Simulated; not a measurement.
All-electron atom: Fm IV in [Rn] 5f11.

Calculated with a radial shooting solver on a logarithmic mesh with Libxc functionals: Dirac Kohn-Sham, LDA (Slater exchange, VWN5 correlation), spin-unpolarised, spherical densities, finite nucleus; open shells fill j = l - 1/2 first; Fermi nuclear charge, rms radius 5.89 fm (estimated from 0.836 A^(1/3) + 0.57 fm).

Energy parts (Ry):
| part | energy |
|---|---|
| total | -69725.4030 |
| kinetic | 89700.1522 |
| electron-nucleus | -183838.9516 |
| Hartree | 25499.3041 |
| exchange-correlation | -1085.9077 |

Orbitals (lengths in bohr, moments of r in powers of bohr; r(max) is where P^2 peaks; r(90%) holds 90 % of the orbital's charge):
orbital  occ.  eigenvalue (Ry)    r(max)  r(90%)  small-component weight
1s1/2       2        -10441.65  0.006928  0.0225                1.55e-01
2s1/2       2        -2016.695   0.04257  0.0789                3.72e-02
2p1/2       2        -1954.095   0.02952  0.0677                3.75e-02
2p3/2       4        -1524.862   0.03956  0.0828                3.05e-02
3s1/2       2        -523.8012    0.1208   0.192                1.29e-02
3p1/2       2        -494.3647    0.1111   0.184                1.29e-02
3p3/2       4        -393.3364    0.1308   0.212                1.08e-02
3d3/2       4        -346.6869   0.09982   0.188                1.07e-02
3d5/2       6        -327.2570    0.1049   0.196                1.03e-02
4s1/2       2        -141.1561    0.2677   0.400                4.85e-03
4p1/2       2        -127.3960    0.2627   0.401                4.75e-03
4p3/2       4        -99.95151    0.3000   0.454                3.95e-03
4d3/2       4        -78.12385    0.2865   0.456                3.74e-03
4d5/2       6        -73.24968    0.2969   0.472                3.55e-03
4f5/2       6        -44.45651    0.2473   0.464                3.21e-03
4f7/2       8        -43.10232    0.2518   0.472                3.13e-03
5s1/2       2        -34.12798    0.5440   0.800                1.69e-03
5p1/2       2        -28.41361    0.5545   0.830                1.59e-03
5p3/2       4        -21.25572    0.6290   0.946                1.28e-03
5d3/2       4        -12.86766    0.6655    1.06                1.06e-03
5d5/2       6        -11.80762    0.6888    1.10                9.97e-04
6s1/2       2         -6.54319     1.138    1.76                4.15e-04
6p1/2       2         -4.81097     1.227    1.97                3.37e-04
6p3/2       4         -3.65352     1.438    2.34                2.39e-04
5f5/2       6         -2.63326    0.8139    1.66                5.48e-04
5f7/2       5         -2.47992    0.8310    1.72                5.20e-04

The highest occupied level is 5f7/2 at -33.741 eV. Summed over all electrons, <r^2> = 48.16 bohr^2, which gives a Langevin (diamagnetic) susceptibility term of -38.1 x 10^-6 cm^3/mol. For comparison, the ionisation energy in NIST's Atomic Spectra Database is 39.3 eV (semi-empirical). In exact Kohn-Sham theory the highest level is minus the ionisation energy, but local and semilocal functionals leave it too shallow, through self-interaction and a potential that decays too fast; potentials with the right tail come closer. The density falls to 0.001 e/bohr^3 at r = 3.32 bohr. The electron density at the nucleus is 1.212e+07 e/bohr^3.

Beside tabulated values, note that spin-unpolarised runs miss the spin-polarisation part of the exchange energy of open shells.

Run time: the calculation behind this took 0.22 s on one thread (processor not recorded).
